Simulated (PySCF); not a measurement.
**Working out the ionisation energy of At(2+)**

At(2+) [Xe] 4f14 5d10 6s2 6p3 (4S) → At(3+) [Xe] 4f14 5d10 6s2 6p2 (3P). Computed with PySCF 2.14 in aug-cc-pVDZ-PP with ECP60MDF, with scalar relativity through the core potential. Frozen: 5s2 5p6 5d10. Energies in hartree (1 hartree = 27.21139 eV):

```
            part  At(2+) (lower)  At(3+) (upper)
             UHF     -260.412894     -259.376333
CCSD correlation       -0.046292       -0.037966
             (T)       -0.000349       -0.000234
```

What does Hartree-Fock give?

(-259.376333) − (-260.412894) = 1.036561 hartree = 28.206 eV.

What do CCSD and CCSD(T) give?

The CCSD correlation energies differ by 0.008326 hartree = 0.227 eV and the triples by 0.000115 hartree = 0.003 eV, so CCSD gives 28.433 eV and CCSD(T) 28.436 eV.

Reference: 26.58 ± 0.05 eV (semi-empirical (NIST evaluation); NIST Atomic Spectra Database, ionization energies), between the lowest levels; spin-orbit coupling is absent from the calculation.

A double-zeta basis recovers only part of the correlation energy.

What remains against the reference includes basis incompleteness, the frozen core and higher excitations.
